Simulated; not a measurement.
The input:
Input:
```yaml
crystal:
  periodic: [false, false, false]
  atoms:
    - {symbol: Cl, position_ang: [-0.00000000, -0.00000000, -1.31702698]}
    - {symbol: Ge, position_ang: [0.00000000, 0.00000000, 0.69967058]}
basis:
  gaussian:
    orbitals: pc-2.json
hamiltonian:
  xc: b3lyp
total_charge: 1
```
The basis file holds pc-2 in the JSON format of the Basis Set Exchange.

Q: What does this run give for the total energy, number of basis functions?

A: 
The total energy is -2537.0683 Eh and the number of basis functions is 77.
